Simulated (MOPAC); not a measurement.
MOPAC input (AM1):

```
AM1 FORCE THERMO(298,298) PRECISE LET UHF MS=0.5 GEO-OK AUX(PRECISION=9) THREADS=1
ClSi

Si    0.00000000 1    0.00000000 1   -1.09199942 1
Cl    0.00000000 1    0.00000000 1    0.89033745 1
```

From the last part of the output:

```
    Cl    2   2.210009   2.207991

          HEAT OF FORMATION =      26.539373 KCALS/MOLE

          ZERO POINT ENERGY       0.699 KCAL/MOL

           NORMAL COORDINATE ANALYSIS (Total motion = 1 Angstrom)

   Root No.       1

                 1 Sig

                 489.2

           1    0.5580
           2   -0.0000
           3   -0.0000
           4   -0.4420
           5   -0.0000
           6    0.0000

           MASS-WEIGHTED COORDINATE ANALYSIS (NORMAL COORDINATES)

   Root No.       1

                 1 Sig

                 489.2

           1    0.7470
           2   -0.0000
           3   -0.0000
           4   -0.6648
           5   -0.0000
           6    0.0000

          DESCRIPTION OF VIBRATIONS

 VIBRATION          1    1Sig        ATOM PAIR     ENERGY CONTRIBUTION    RADIAL
 FREQUENCY           489.21         Si1 -- Cl2        +100.0% (100.0%)    100.0%
 TRANSITION DIPOLE   4.5974
 TRAVEL (Ang.)       0.0938
 REDUCED MASS       15.6711
 EFFECTIVE MASS     31.2364
 FORCE CONSTANT      2.2097

      SYMMETRY NUMBER FOR POINT-GROUP C*v =  1

          SYSTEM IS A GROUND STATE

 ClSi

          MOLECULE IS LINEAR

          THERE ARE  1 GENUINE VIBRATIONS IN THIS SYSTEM
          THIS THERMODYNAMICS CALCULATION IS LIMITED TO
          MOLECULES WHICH HAVE NO INTERNAL ROTATIONS

                    CALCULATED THERMODYNAMIC PROPERTIES
                                          *
   TEMP. (K)   PARTITION FUNCTION   H.O.F.    ENTHALPY  HEAT CAPACITY ENTROPY
                                   KCAL/MOL   CAL/MOLE    CAL/K/MOL  CAL/K/MOL

 298.00  VIB.     0.1104D+01                   145.5225     1.2734     0.6850
         ROT.     0.7566D+03                   592.1869     1.9872    15.1601
         INT.     0.8353D+03                   737.7094     3.2606    15.8451
         TRA.     0.4896D+27                  1480.4672     4.9680    38.3639
         TOT.                       26.539    2218.1765     8.2286    54.2090

   *: NOTE: HEATS OF FORMATION ARE RELATIVE TO THE
            ELEMENTS IN THEIR STANDARD STATE AT 298K
              (=  Standard Enthalpy of Formation).

            Hvib:  Zero-point energy is not included.
                   frequencies of less than zero cm-1 are not included.
            Hrot = (3/2)RT
            Htra = (3/2)RT + pV = (5/2)RT

            Heat capacity is Cp, not Cv

          For more information, see: HTTP://OpenMOPAC.net/Manual/thermochemistry.html

           FORCE CONSTANT IN CARTESIAN COORDINATES (Millidynes/A)

    ATOM   CHEMICAL       X               Y               Z
   NUMBER   SYMBOL  FORCE CONSTANT  FORCE CONSTANT  FORCE CONSTANT

      1      Si        2.209727        0.011008        0.011008
      2      Cl        2.209727        0.011008        0.011008

 **********************
 *                    *
 * JOB ENDED NORMALLY *
 *                    *
 **********************

 == MOPAC DONE ==
```
